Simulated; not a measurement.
`B[SiH](C)CO` + H₂S → `B[SiH](C)S` + CH₃OH at 298.15 K and 1 bar (ligand exchange at the Si–C bond).

Calculated with an electronic-structure code (gas phase, PBE0-D4/def2-TZVP geometries, no zero-point term in ΔE). CCSD(T)/CBS adds triple-zeta CCSD(T) − MP2 to the extrapolated MP2 energy (def2 sets, frozen cores). This one scheme is used for every species. One conformer a species, not always the lowest.

```
      species  CCSD(T)/CBS energy (Eh)  H − E (kJ/mol)  S (J/(mol·K))
`B[SiH](C)CO`               -470.52837           307.7          374.3
          H₂S               -398.97279            49.9          205.7
 `B[SiH](C)S`               -753.91453           219.7          354.6
        CH₃OH               -115.61712           146.3          238.2
```

H − E and S are ideal-gas, rigid-rotor, harmonic terms from PBE0-D4/def2-TZVP, for one conformer and one mirror image of each species. 1 Eh = 2625.50 kJ/mol, R = 8.31446 J/(mol·K).

Q: By hand: ΔE, ΔH, ΔS and ΔG.

A: ΔE = (-753.91453) + (-115.61712) − (-470.52837) − (-398.97279) = -0.03049 Eh = -80.1 kJ/mol. Δ(H − E) = 219.7 + 146.3 − 307.7 − 49.9 = 8.4, so ΔH = -71.7 kJ/mol. ΔS = 354.6 + 238.2 − 374.3 − 205.7 = 12.8 J/(mol·K). ΔG = -71.7 − 298.15 × (12.8)/1000 = -75.5 kJ/mol.

Q: By hand: the equilibrium constant, and the temperature at which ΔG would vanish if ΔH and ΔS stayed fixed.

A: log₁₀ K = −ΔG/(RT ln 10) = 13.2. ΔH and −TΔS have one sign here, so there is no such temperature.

The number of gas molecules stays the same, so ΔS is small and ΔH decides. A doubt of 5 kJ/mol in ΔE shifts log₁₀ K by 0.9 here. Other conformers and mirror images would add mixing entropy, several J/(mol·K) or more a flexible species. These are equilibria of isolated gas molecules and say nothing of rates. Largest T1 diagnostic: 0.011 (customary marks: 0.02 for closed shells, 0.045 for open ones).

ΔS is within the doubt of such terms, so its sign, and with it that verdict, could turn.

Wall times of runs on species here (3 to 14 atoms): PBE0-D4/def2-TZVP relaxation (4 runs), 0.6 s to 1.8 min each; PBE0-D4/def2-TZVP vibrational analysis (4 runs), 2.9 s to 5.8 min each. They ran on 2 to 4 threads of AMD EPYC 9B14 or Arm Neoverse N1 (where recorded). Some hosts were shared, so the times are rough. The program was a development build.
